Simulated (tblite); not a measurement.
Species: C4H10FNSi2.
Z-matrix (Å and degrees, GFN2-xTB geometry), rows numbered from 1:
```
F 
Si  1  1.6084
N   2  1.7277  1  104.31
C   3  1.4613  2  123.29  1    23.28
Si  4  1.9115  3  112.74  2    89.38
C   3  1.3507  2  120.38  1  -166.30
C   6  1.3042  3  152.15  2     4.23
C   6  1.4930  3  142.94  2   179.20
H   2  1.4573  1  104.41  3   120.16
H   2  1.4513  1  106.86  3  -116.00
H   4  1.0936  3  108.05  2  -148.10
H   4  1.0903  3  107.84  2   -32.61
H   5  1.4640  4  108.59  3   -61.65
H   5  1.4634  4  109.06  3    57.73
H   5  1.4634  4  107.69  3   178.07
H   7  1.0591  6  151.82  8  -178.73
H   8  1.0882  6  120.00  7   106.08
H   8  1.0876  6  119.80  7  -106.33
```

Method: GFN2-xTB as coded in tblite; computed harmonic values from a numerical Hessian at the method's own geometry, unscaled. This tight-binding method is rough: wavenumbers can miss measured ones by several per cent, in bad cases by 10 to 20. Modes of hydrogen on silicon can be 10 to 20 % off. One conformer, not necessarily the lowest.

Harmonic wavenumbers (cm⁻¹): 35.0, 55.2, 82.4, 97.8, 108.6, 134.9, 210.2, 258.3, 283.9, 402.4, 451.4, 500.2, 512.9, 534.8, 538.0, 548.5, 655.0, 722.4, 736.8, 752.7, 772.2, 783.4, 787.4, 794.2, 821.2, 875.6, 938.0, 1001.5, 1048.4, 1054.1, 1103.0, 1178.4, 1205.5, 1269.1, 1303.3, 1461.3, 1501.5, 1910.3, 2266.4, 2271.1, 2275.7, 2303.1, 2365.4, 2945.6, 2950.4, 2982.9, 2988.1, 3258.6.

A = 1472, B = 1219, C = 742.5 MHz; mass 147.034 u (most abundant isotopes); point group C1, symmetry number 1.

**Question.** What is the zero-point energy?

**Answer.** Half the sum of the wavenumbers: 27019 cm⁻¹ = 77.25 kcal/mol.

**Question.** What is S at 298.15 K and 1 bar for an ideal gas of classical rigid rotors and harmonic oscillators?

**Answer.** Translation 40.89, rotation 29.87, vibration 36.58: S = 107.3 cal/(mol K).

**Question.** And Cp and H(298.15 K) − H(0)?

**Answer.** Cp = 43.47 cal/(mol K), of which vibrations give 35.52 (their classical limit is 48 R = 95.4); H(298.15 K) − H(0) = 7.88 kcal/mol without the zero-point energy, 5.51 from vibrations.

**Question.** How do the functions run with temperature in this model?

**Answer.** 
```json
{"T (K)": "150", "S (cal/(mol K))": "83.9", "Cp (cal/(mol K))": "26.5", "H − H(0) (kcal/mol)": "2.68", "G − H(0) (kcal/mol)": "-9.91", "ln q(vib)": "4.37"}
{"T (K)": "250", "S (cal/(mol K))": "100.2", "Cp (cal/(mol K))": "38.1", "H − H(0) (kcal/mol)": "5.91", "G − H(0) (kcal/mol)": "-19.13", "ln q(vib)": "7.60"}
{"T (K)": "400", "S (cal/(mol K))": "121.5", "Cp (cal/(mol K))": "53.2", "H − H(0) (kcal/mol)": "12.82", "G − H(0) (kcal/mol)": "-35.79", "ln q(vib)": "12.25"}
{"T (K)": "600", "S (cal/(mol K))": "145.9", "Cp (cal/(mol K))": "66.7", "H − H(0) (kcal/mol)": "24.91", "G − H(0) (kcal/mol)": "-62.61", "ln q(vib)": "18.10"}
{"T (K)": "900", "S (cal/(mol K))": "175.5", "Cp (cal/(mol K))": "79.2", "H − H(0) (kcal/mol)": "46.96", "G − H(0) (kcal/mol)": "-110.98", "ln q(vib)": "26.03"}
```

q(vib) and H(0) count from the zero-point level.

**Question.** Blend soft modes into free rotors: weight 1/[1 + (100 cm⁻¹/ν̃)⁴] for the oscillator and the rest for a rotor with moment μB/(μ + B), μ = h/(8π²ν), B = 10⁻⁴⁴ kg m². What vibrational entropy results?

**Answer.** 32.77 cal/(mol K) in place of 36.58, which changes −T·S at 298.15 K by +1.14 kcal/mol.

Hindered rotation and anharmonicity are outside this model. Other conformers, if any are populated, would add a mixing term that is left out. The structure is chiral; the term R ln 2 for an equal mix with its mirror image is left out.

The GFN2-xTB harmonic vibrations run behind this (18 atoms in its input) took 1.2 s on one thread of Arm Neoverse N1, with a peak memory of 0.18 GiB. The host was shared, so the time is rough.
